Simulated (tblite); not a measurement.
C6H13AlN2.
Atom-mapped SMILES: `[CH3:1][CH2:2][C:3]#[N+:4][AlH2-:5]/[CH:6]=[N:7]\[CH2:8][CH3:9]` (hydrogens: H10, H11, H12 on C1; H13, H14 on C2; H15, H16 on Al5; H17 on C6; H18, H19 on C8; H20, H21, H22 on C9)
Bond orders are those of one Lewis drawing.

Computed with GFN2-xTB (tblite), gas phase: L-BFGS steps from a force-field or distance-geometry start until the largest atomic force falls under 0.01 eV/Å.

Geometry at step 214:
```
atom  x, y, z in Å
C1      2.4983    1.4390   -0.7756
C2      2.9583   -0.0085   -1.0153
C3      1.9939   -0.9410   -0.5137
N4      1.1620   -1.6328   -0.1054
Al5    -0.6642   -2.3615   -0.0981
C6     -1.4062   -0.8088   -1.1930
N7     -1.7163    0.3819   -0.8846
C8     -1.5226    0.7978    0.4817
C9     -2.8794    0.8614    1.1966
H10     3.2462    2.1281   -1.1690
H11     1.5524    1.6356   -1.2769
H12     2.3689    1.6288    0.2869
H13     3.9205   -0.1973   -0.5270
H14     3.0787   -0.2004   -2.0866
H15    -0.4713   -3.6352   -0.9844
H16    -0.9934   -2.5483    1.4264
H17    -1.6197   -1.0314   -2.2607
H18    -0.8362    0.0958    1.0185
H19    -1.0601    1.7983    0.4636
H20    -3.5431    1.5408    0.6541
H21    -2.7390    1.2096    2.2224
H22    -3.3381   -0.1322    1.2263
```

Question: What forces act on the atoms?

Answer: 
| atom | Fx (eV/Å) | Fy (eV/Å) | Fz (eV/Å) |
| --- | --- | --- | --- |
| C1 | 0.050 | 0.005 | -0.072 |
| C2 | -0.054 | -0.031 | 0.034 |
| C3 | -0.306 | -0.168 | 0.111 |
| N4 | 0.389 | 0.308 | -0.167 |
| Al5 | -0.038 | -0.017 | 0.102 |
| C6 | -0.035 | -0.048 | -0.089 |
| N7 | 0.064 | 0.070 | 0.216 |
| C8 | 0.004 | -0.076 | -0.044 |
| C9 | 0.146 | 0.019 | -0.038 |
| H10 | -0.057 | -0.093 | 0.056 |
| H11 | 0.021 | -0.080 | 0.019 |
| H12 | 0.020 | -0.013 | -0.010 |
| H13 | -0.026 | 0.047 | 0.009 |
| H14 | -0.020 | 0.024 | 0.025 |
| H15 | 0.004 | 0.035 | 0.023 |
| H16 | 0.018 | -0.012 | -0.122 |
| H17 | 0.020 | 0.062 | 0.166 |
| H18 | -0.235 | 0.084 | -0.161 |
| H19 | -0.145 | -0.164 | 0.012 |
| H20 | 0.112 | -0.135 | 0.179 |
| H21 | -0.077 | 0.013 | -0.185 |
| H22 | 0.145 | 0.168 | -0.064 |

The largest, 0.52 eV/Å, acts on N4; the rms over all components is 0.117 eV/Å. The forces sum to zero within rounding, as they must for an isolated molecule in no field.

Question: Give the force on N4 in Eh/bohr and in nN.

Answer: 0.524 eV/Å ÷ 51.422 = 0.01018 Eh/bohr, and 0.524 eV/Å × 1.602 = 0.84 nN.

Question: How far is this geometry from the end of the optimisation?

Answer: 0.028 eV above it, and 0.232 Å rms away after alignment. The bonds farthest from their final lengths, with half the difference of the two atoms' forces along the bond (positive lengthens):

```
   bond  now (Å)  final (Å)  force along bond (eV/Å)
Al5–H16    1.571      1.557                    -0.11
 N4–Al5    1.966      1.979                    +0.26
  N7–C8    1.441      1.432                    -0.15
  C8–C9    1.535      1.526                    -0.06
 C8–H18    1.119      1.111                    -0.15
 C9–H22    1.095      1.088                    -0.07
```

The angle farthest from its final value is C3–N4–Al5, 153.0° against 147.5°.

Of the 2 listed bonds off by 0.010 Å or more, this force points towards the final length in 2.

What follows is the cost of the whole relaxation. On Arm Neoverse N1, one thread (shared host), this took 4.9 s of wall time.
